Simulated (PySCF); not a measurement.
B3LYP-D3(BJ)/def2-SVP geometry optimisation, gas phase with PySCF 2.14 and geomeTRIC: [FeCp(CO)2(C2H4)]+, charge 1, multiplicity 1. Start (GFN2-xTB, shaken):

```
21

Fe    0.1455    0.2674   -0.2935
C     0.1039    1.4803    1.4924
C     1.3024    0.7158    1.5083
C     0.9091   -0.6545    1.5810
C    -0.4979   -0.7226    1.6376
C    -0.9850    0.5928    1.5797
H     0.0541    2.5435    1.5441
H     2.3049    1.0564    1.5792
H     1.5842   -1.5011    1.6741
H    -1.1003   -1.5983    1.7852
H    -2.0443    0.9014    1.7077
C     1.5852    0.4451   -1.2952
O     2.5403    0.5873   -1.8970
C    -0.5069    1.5854   -1.2659
O    -0.9087    2.4678   -1.8376
C    -1.3238   -0.9143   -1.5675
C    -0.1383   -1.5951   -1.5013
H    -2.1284   -1.1409   -0.8759
H    -1.5927   -0.4066   -2.4793
H     0.5333   -1.6497   -2.3846
H     0.0195   -2.4173   -0.7809
```

```tsv
step	E − E(start) / kcal mol⁻¹	largest force / Eh bohr⁻¹
0	0.00	0.03659
1	-7.08	0.00951
2	-8.60	0.00492
3	-8.87	0.00260
4	-8.99	0.00252
5	-9.03	0.00149
6	-9.04	0.00049
7	-9.05	0.00055
8	-9.05	0.00106
9	-9.06	0.00110
10	-9.06	0.00069
11	-9.06	0.00041
```

The optimisation met its thresholds. End point:

```
21

Fe    0.1287    0.3018   -0.2405
C     0.0962    1.3882    1.5756
C     1.3040    0.6485    1.4939
C     0.9723   -0.7424    1.4161
C    -0.4453   -0.8470    1.4782
C    -0.9968    0.4567    1.5628
H     0.0162    2.4721    1.6471
H     2.3088    1.0691    1.4858
H     1.6798   -1.5676    1.3564
H    -1.0154   -1.7742    1.4304
H    -2.0541    0.7082    1.6305
C     1.6313    0.5067   -1.2191
O     2.5981    0.6566   -1.7963
C    -0.7077    1.6796   -1.0514
O    -1.2264    2.5741   -1.5219
C    -1.3004   -0.8403   -1.4812
C    -0.0893   -1.4981   -1.5072
H    -2.0880   -1.1191   -0.7786
H    -1.6277   -0.2629   -2.3491
H     0.5458   -1.4442   -2.3948
H     0.1263   -2.3230   -0.8260
```

Metal–donor distances, start → end: C2 2.159 → 2.117 Å, C3 2.188 → 2.124 Å, C4 2.224 → 2.132 Å, C5 2.263 → 2.146 Å, C6 2.212 → 2.131 Å, C12 1.763 → 1.805 Å, C14 1.763 → 1.804 Å, C16 2.276 → 2.210 Å, C17 2.238 → 2.212 Å.

No frequencies were computed, so the end point may be a saddle point.

The job took 8.1 min on one thread of Arm Neoverse V2 (shared host), with 230 basis functions and a peak of 0.98 GiB, launched as `OMP_NUM_THREADS=1 python lf_run.py task.json out`.
